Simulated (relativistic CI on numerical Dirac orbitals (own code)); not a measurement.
## Line list: Forbidden lines, Mt39+

Method of calculation: Dirac-Coulomb-Breit CI, separate exchange-only KLI orbitals for each configuration, model QED, unscaled Slater integrals (own radial code, finite nucleus).

CI space (outside the closed core [Kr] 4d10 4f14): 5s²5p⁶5d², 5s²5p⁶5d5f, 5s²5p⁵5d³, 5s²5p⁶5d5g, 5s²5p⁶5d6s, 5s²5p⁵5d²5f, 5s5p⁶5d³, 5s²5p⁶5f6s, 5s²5p⁶5d6p, 5s²5p⁵5d²5g, 5s5p⁶5d²5f, 5s²5p⁶5f5g, 5s²5p⁶6s6p, 5s²5p⁶5d6d, 5s²5p⁵5d²6s, 5s5p⁶5d²5g, 5s²5p⁶5g6p, 5s²5p⁶5d6f, 5s²5p⁵5d²6p, 5s²5p⁶5d7s, 5s²5p⁶5f², 5s²5p⁵5f³, 5s²5p⁶5g², 5s²5p⁵5f5g², 5s²5p⁶6s², 5s²5p⁵5f6s², 5p⁶5d⁴, 5p⁵5d⁵, 5p⁵5d⁴5f, 5s²5p⁶5f6p, 5s²5p⁵5f²6p, 5s²5p⁶5g6s, 5s²5p⁵5f5g6s, 5s²5p⁶6p², 5s²5p⁵5f6p². Double excitations out of closed p, d and f shells are left out; levels of such configurations are missing from the list, as are those of other unlisted configurations, and high levels can miss mixing partners. These lack a partner that the ground configuration has and come out too high: 5s²5p⁵5d²5g, 5s5p⁶5d²5f, 5s²5p⁵5d²6s, 5s5p⁶5d²5g, 5s²5p⁵5d²6p.

```csv
λ vac (Å),Lower,Upper,Type,A (s⁻¹),gf,Branching (%)
40.113,5s²5p⁶5d² ³F3 [3],5s²5p⁶5d6s ¹D2 [105],E2,8.05e+07,9.71e-05,6.8
40.303,5s²5p⁶5d² ³F3 [3],5s²5p⁶5d6s ³D3 [104],E2,9.24e+07,1.58e-04,9.4
40.383,5s²5p⁶5d² ³F2 [1],5s²5p⁶5d6s ³D2 [103],E2,2.01e+08,2.45e-04,21.8
40.489,5s²5p⁶5d² ³F2 [1],5s²5p⁶5d6s ³D1 [102],E2,1.68e+08,1.24e-04,25.1
40.527,5s²5p⁶5d² ³P2 [4],5s²5p⁶5d6s ¹D2 [105],E2,3.59e+07,4.42e-05,3.0
40.704,5s²5p⁶5d² ¹G4 [6],5s²5p⁶5d6s ¹D2 [105],E2,1.60e+08,1.99e-04,13.6
40.722,5s²5p⁶5d² ³P2 [4],5s²5p⁶5d6s ³D3 [104],E2,7.88e+07,1.37e-04,8.0
40.875,5s²5p⁶5d² ³P1 [5],5s²5p⁶5d6s ³D3 [104],E2,5.53e+07,9.70e-05,5.6
40.900,5s²5p⁶5d² ¹G4 [6],5s²5p⁶5d6s ³D3 [104],E2,8.28e+07,1.45e-04,8.4
41.358,5s²5p⁶5d² ³P0 [2],5s²5p⁶5d6s ³D2 [103],E2,5.29e+07,6.78e-05,5.7
45.349,5s²5p⁶5d² ³F3 [3],5s²5p⁶5d6s ³D2 [103],E2,9.40e+07,1.45e-04,10.2
45.436,5s²5p⁶5d² ³F4 [7],5s²5p⁶5d6s ¹D2 [105],E2,1.44e+08,2.22e-04,12.2
45.483,5s²5p⁶5d² ³F3 [3],5s²5p⁶5d6s ³D1 [102],E2,9.83e+07,9.15e-05,14.7
45.680,5s²5p⁶5d² ³F4 [7],5s²5p⁶5d6s ³D3 [104],E2,1.64e+08,3.59e-04,16.7
45.865,5s²5p⁶5d² ¹D2 [8],5s²5p⁶5d6s ¹D2 [105],E2,1.54e+08,2.43e-04,13.1
45.880,5s²5p⁶5d² ³P2 [4],5s²5p⁶5d6s ³D2 [103],E2,3.29e+07,5.19e-05,3.6
46.016,5s²5p⁶5d² ³P2 [4],5s²5p⁶5d6s ³D1 [102],E2,1.06e+08,1.01e-04,15.8
46.106,5s²5p⁶5d² ¹G4 [6],5s²5p⁶5d6s ³D2 [103],E2,1.68e+08,2.68e-04,18.3
46.115,5s²5p⁶5d² ¹D2 [8],5s²5p⁶5d6s ³D3 [104],E2,2.84e+07,6.35e-05,2.9
46.213,5s²5p⁶5d² ³P1 [5],5s²5p⁶5d6s ³D1 [102],E2,8.57e+07,8.23e-05,12.8
```

Terms are leading LS components. Brackets give the number of a level in order of energy, since labels repeat. The list gives strong lines, with weight on those to low levels, among the lowest 400 of 6593 levels, so that lines to higher ones, which can be the strongest, are missing. Levels whose partners in the same complex of configurations lie outside the list can be far off, and so can their lines. Rates are taken at the computed energies, electric ones in the length gauge.

At this charge energies of transitions that change n are usually good to better than 1 %, and those within a shell (Δn = 0) to a few per cent. Terms inside the open d or f shell come out 10 to 20 % too wide with unscaled integrals.

LS names give the leading component of a level, which can be under half, so a name can repeat, a term be missing and a line seem to break the LS rules.

Run time: the calculation behind this took 9.6 s (wall time) on one thread of Intel Xeon 6975P-C (Granite Rapids). The host was shared with other jobs.
